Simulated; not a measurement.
One change: `CS[SiH](C)S` becomes `C[SiH](S)[SeH]`.

PBE0-D4/def2-TZVP geometries, multiplicity 1. Each molecule was computed in one conformer, which needn't be the lowest.

Scalar relativity is left out up to krypton.

```json
{"property": "HOMO energy (ωB97M-V/def2-TZVPP) / eV", "`CS[SiH](C)S`": "-9.07"}
{"property": "size of the dipole moment (PBE/def2-TZVPP) / D", "`CS[SiH](C)S`": "1.21"}
{"property": "HOMO–LUMO gap (PBE/def2-TZVPP) / eV", "`CS[SiH](C)S`": "4.98"}
{"property": "LUMO energy (PBE0/def2-TZVPP) / eV", "`CS[SiH](C)S`": "0.21"}
{"property": "HOMO energy (PBE0/def2-TZVPP) / eV", "`CS[SiH](C)S`": "-6.90"}
{"property": "HOMO–LUMO gap (B3LYP/def2-TZVPP) / eV", "`CS[SiH](C)S`": "6.65"}
```

Problem. What does the change do to each property? (Best estimate.)

Solution. Computed: 
```json
{"property": "HOMO energy (ωB97M-V/def2-TZVPP) / eV", "`C[SiH](S)[SeH]`": "-9.27", "shift": "-0.20"}
{"property": "size of the dipole moment (PBE/def2-TZVPP) / D", "`C[SiH](S)[SeH]`": "2.14", "shift": "0.93"}
{"property": "HOMO–LUMO gap (PBE/def2-TZVPP) / eV", "`C[SiH](S)[SeH]`": "5.11", "shift": "0.13"}
{"property": "LUMO energy (PBE0/def2-TZVPP) / eV", "`C[SiH](S)[SeH]`": "0.03", "shift": "-0.18"}
{"property": "HOMO energy (PBE0/def2-TZVPP) / eV", "`C[SiH](S)[SeH]`": "-7.11", "shift": "-0.21"}
{"property": "HOMO–LUMO gap (B3LYP/def2-TZVPP) / eV", "`C[SiH](S)[SeH]`": "6.63", "shift": "-0.02"}
```

Dipoles are sizes alone; their direction can turn.

B3LYP here is the variant with VWN-RPA as its local correlation; programs differ in this.

Spin–orbit coupling is left out; it splits and shifts lone-pair levels of the heavy atoms by tenths of an eV.

Positive LUMOs are unbound, so they and the gaps depend on the basis.

Wall-clock times of runs on species here (10 to 13 atoms): PBE0-D4/def2-TZVPP single point (2 runs), 4.2 to 4.8 s each; B97M-V/def2-TZVPP single point, 13 s; wB97M-V/def2-TZVPP single point (2 runs), 15 to 17 s each; PBE0-D4/def2-TZVP relaxation (2 runs), 40 to 45 s each; PBE0-D4/def2-TZVP vibrational analysis, 4 min. They ran on 4 threads of Arm Neoverse V1. The hosts were shared with other jobs. The program was a development build.
